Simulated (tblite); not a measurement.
C₂H₁₂GeOSi₂.
SMILES with atom numbers: `[CH3:1][O:2][SiH2:3][C@@H:4]([SiH3:5])[GeH3:6]` (hydrogens: H7, H8, H9 on C1; H10, H11 on Si3; H12 on C4; H13, H14, H15 on Si5; H16, H17, H18 on Ge6)

Computed with GFN2-xTB (tblite), gas phase: L-BFGS steps from a force-field or distance-geometry start until the largest atomic force falls under 0.01 eV/Å.

Step 80: E = -540.9001 eV
```
atom  x, y, z in Å  |  force x, y, z in eV/Å
C1      2.9835    0.0512    0.0421   -0.008   0.000   0.016
O2      1.6157    0.1482   -0.2144   -0.004  -0.022  -0.019
Si3     0.5572   -1.0857   -0.3187    0.006   0.001  -0.001
C4     -0.9612   -0.1367   -0.9177    0.008  -0.026   0.009
Si5    -2.5927   -0.8118   -0.2347   -0.005  -0.012  -0.010
Ge6    -0.7616    1.7730   -0.4618   -0.014   0.018  -0.060
H7      3.4182    1.0427   -0.0804    0.032  -0.001  -0.011
H8      3.1655   -0.2964    1.0611   -0.026  -0.006   0.032
H9      3.4622   -0.6468   -0.6486   -0.015   0.023  -0.017
H10     1.0178   -2.0943   -1.2840    0.005   0.015   0.002
H11     0.4188   -1.7406    0.9902   -0.009   0.031  -0.028
H12    -1.0100   -0.2133   -2.0056    0.034   0.008   0.013
H13    -2.5883   -2.2759   -0.3319   -0.005   0.012  -0.016
H14    -3.7099   -0.2786   -1.0225   -0.004  -0.004   0.020
H15    -2.7520   -0.4188    1.1656   -0.026  -0.021   0.041
H16    -2.0202    2.5153   -0.8456   -0.005   0.002   0.015
H17     0.3435    2.4880   -1.1787    0.009  -0.031   0.015
H18    -0.5956    1.9868    1.0092    0.029   0.011   0.000
```

Step 81: E = -540.9006 eV
```
atom  x, y, z in Å  |  force x, y, z in eV/Å
C1      2.9830    0.0509    0.0422   -0.012  -0.008   0.016
O2      1.6149    0.1493   -0.2128    0.003   0.006  -0.026
Si3     0.5578   -1.0855   -0.3177    0.009   0.020  -0.002
C4     -0.9604   -0.1389   -0.9186   -0.003   0.000   0.007
Si5    -2.5919   -0.8108   -0.2340   -0.024  -0.038  -0.008
Ge6    -0.7627    1.7719   -0.4639   -0.012   0.023  -0.067
H7      3.4212    1.0417   -0.0786    0.014  -0.019  -0.011
H8      3.1629   -0.2994    1.0606   -0.012  -0.003   0.028
H9      3.4578   -0.6479   -0.6507   -0.004   0.031  -0.008
H10     1.0219   -2.0910   -1.2823    0.010  -0.006  -0.011
H11     0.4212   -1.7360    0.9920   -0.015   0.014  -0.010
H12    -1.0092   -0.2155   -2.0064    0.034   0.005   0.013
H13    -2.5891   -2.2757   -0.3413   -0.010   0.037  -0.014
H14    -3.7133   -0.2690   -1.0117    0.013  -0.012   0.024
H15    -2.7456   -0.4270    1.1700   -0.023  -0.023   0.033
H16    -2.0202    2.5137   -0.8541    0.000  -0.002   0.016
H17     0.3455    2.4871   -1.1765    0.004  -0.033   0.016
H18    -0.6028    1.9883    1.0073    0.028   0.009   0.002
```

**Question.** Estimate the geometry and energy of step 82. (The exact step hangs on the optimiser's Hessian estimate; all steps are aligned on step 81, rigid shifts and turns removed.)

**Answer.** E = -540.9012 eV, largest force 0.062 eV/Å
```
atom  x, y, z in Å  |  force x, y, z in eV/Å
C1      2.9817    0.0511    0.0427   -0.013  -0.012   0.014
O2      1.6141    0.1505   -0.2145    0.010   0.041  -0.028
Si3     0.5580   -1.0850   -0.3180    0.015   0.034  -0.006
C4     -0.9606   -0.1400   -0.9173   -0.012   0.028   0.003
Si5    -2.5927   -0.8110   -0.2342   -0.007  -0.047  -0.008
Ge6    -0.7618    1.7715   -0.4645   -0.007   0.007  -0.055
H7      3.4250    1.0406   -0.0772   -0.013  -0.037  -0.008
H8      3.1564   -0.3003    1.0618    0.006  -0.002   0.018
H9      3.4541   -0.6488   -0.6508    0.010   0.029   0.005
H10     1.0241   -2.0879   -1.2825    0.013  -0.025  -0.025
H11     0.4254   -1.7325    0.9917   -0.022  -0.004   0.015
H12    -1.0088   -0.2145   -2.0052    0.030  -0.003   0.007
H13    -2.5866   -2.2750   -0.3440   -0.014   0.020  -0.014
H14    -3.7151   -0.2698   -1.0078   -0.005  -0.001   0.001
H15    -2.7508   -0.4299    1.1687   -0.017  -0.017   0.057
H16    -2.0195    2.5124   -0.8516   -0.012   0.006   0.011
H17     0.3450    2.4844   -1.1792    0.013  -0.025   0.004
H18    -0.5965    1.9906    1.0052    0.025   0.008   0.009
```

The energy changes by -0.0006 eV. The first-order estimate −F·Δx gives -0.0009 eV and the mean of the old and new forces, exact on a quadratic surface, -0.0005 eV. The step makes an angle of 69° with the force vector and moves no atom by more than 0.007 Å.

The cost below is that of the whole relaxation. Hardware: one thread of an Arm Neoverse N1, shared host. Cost: 1.9 s of wall time.
